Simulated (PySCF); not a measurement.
**Telling isomers of C8H8O apart by NMR**

Computational details: geometry from GFN2-xTB, σ from GIAO-PBE0/pcSseg-1, in PySCF 2.14.0 with density-fitted response routines (non-relativistic, averaged over atoms made equivalent by symmetry, fast rotation or ring inversion, one conformer, in vacuum).

References, each an isolated molecule treated in the same way: TMS for ¹H, ¹³C. Where no couplings were computed, multiplicities follow the n + 1 count of equivalent neighbours, and m marks all less simple cases (inequivalent or close neighbours, rings, F or P nearby). Shifts are as computed. Against solution values, carbons near 30 ppm lie about +3 ppm off and those near 130 ppm about +5 ppm. Of 1211 compounds with measured shifts, 218 miss one by over three times the rms of a fit or turn the order of signals round; such compounds aren't used in these exercises.

(1) Tabulate the signals of `C#CC(=C=C)CC(C)=O`, `O=CCc1ccccc1`, `c1ccc2c(c1)CCO2` and their relative energies.

(2) What is the quickest way to tell C#CC(=C=C)CC(C)=O from c1ccc2c(c1)CCO2?

(3) What is the quickest way to tell C#CC(=C=C)CC(C)=O from O=CCc1ccccc1?

(4) What is the quickest way to tell O=CCc1ccccc1 from c1ccc2c(c1)CCO2?

Results:

(1) 
```json
{"SMILES": "C#CC(=C=C)CC(C)=O", "carbon types": "4×C 1×CH 2×CH2 1×CH3", "δC": "233.2, 207.8, 92.0, 87.5, 84.0, 82.3, 50.7, 33.4", "δH": "5.36 (s, 2H), 2.92 (s, 1H), 2.89 (s, 2H), 2.45 (s, 3H)", "E rel. (kcal/mol)": "86.9"}
{"SMILES": "O=CCc1ccccc1", "carbon types": "1×C 6×CH 1×CH2", "δC": "201.7, 136.9, 135.5, 135.2, 133.0, 57.1", "δH": "9.72 (t, 1H), 7.74 (m, 2H), 7.63 (m, 1H), 7.61 (m, 2H), 3.55 (d, 2H)", "E rel. (kcal/mol)": "4.1"}
{"SMILES": "c1ccc2c(c1)CCO2", "carbon types": "2×C 4×CH 2×CH2", "δC": "168.3, 133.4, 131.0, 130.2, 124.5, 114.1, 72.5, 33.5", "δH": "7.51 (d, 1H), 7.37 (m, 1H), 7.04 (m, 1H), 6.96 (d, 1H), 4.77 (m, 2H), 3.37 (m, 2H)", "E rel. (kcal/mol)": "0.0"}
```

Energies are electronic energies at PBE0/pcSseg-1 on these geometries, without zero-point or thermal terms, each for the one conformer computed, which needn't be the lowest.

(2) Both give the same number of carbon signals, but DEPT or the intensities differ. The first has a central carbon of an allene (C) at 233.2 ppm, the second a substituted aromatic carbon (C) at 131.0 ppm. Their most deshielded carbons lie at 233.2 and 168.3 ppm. In the proton spectra the most deshielded non-exchanging signals are 5.36 (s, 2H) and 7.51 (d, 1H).

(3) Count the carbon signals: 8 against 6. The first has a central carbon of an allene (C) at 233.2 ppm, the second an aldehyde carbonyl carbon (CH) at 201.7 ppm. In the proton spectra the most deshielded non-exchanging signals are 5.36 (s, 2H) and 9.72 (t, 1H).

(4) Count the carbon signals: 6 against 8. The first has an aldehyde carbonyl carbon (CH) at 201.7 ppm, the second an aromatic carbon bearing oxygen (C) at 168.3 ppm. In the proton spectra the most deshielded non-exchanging signals are 9.72 (t, 1H) and 7.51 (d, 1H).

Time and hardware: 3 timed runs behind this (PBE0/pcSseg-1 NMR shielding; inputs of 17 atoms) needed 20 to 33 s of wall time each, on one thread of AMD EPYC 9R45 (where recorded). Some hosts were shared with other jobs.
